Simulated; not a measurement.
The numbers below are computed, except where a source is named.
The mean radii <r> (bohr) of the occupied orbitals of an atom or ion are listed with their occupations. Code: a radial shooting solver on a logarithmic mesh with Libxc functionals. Model: scalar-relativistic Kohn-Sham, PBE, spin-polarised, spherical densities, finite nucleus; Fermi nuclear charge, rms radius of each element as measured or else 0.836 A^(1/3) + 0.57 fm.

| orbital | occ. | <r> |
|---|---|---|
| 1s | 2 | 0.01433 |
| 2s | 2 | 0.06021 |
| 2p | 6 | 0.05562 |
| 3s | 2 | 0.1553 |
| 3p | 6 | 0.1588 |
| 3d | 10 | 0.1442 |
| 4s | 2 | 0.3378 |
| 4p | 6 | 0.3625 |
| 4d | 10 | 0.3773 |
| 4f | 14 | 0.3787 |
| 5s | 2 | 0.7143 |
| 5p | 6 | 0.8044 |
| 5d | 10 | 0.9599 |
| 6s | 2 | 1.589 |
| 6p | 6 | 1.922 |

Name the element and its charge. Open shells, if any, are filled with parallel spins first.

Answer. Z = 89, actinium, charge +3: Ac3+ in [Rn]. The 1s radius gives Z: for a bare nucleus <r> = (2 gamma + 1)/(2Z) with gamma = sqrt(1 - (Z/c)^2), 0.01416 bohr for Z = 89, and screening makes it slightly larger (0.01433 here). The occupations add up to 86, and the charge is Z minus that.

Run time: the calculation behind this took 0.32 s on one thread (processor not recorded).
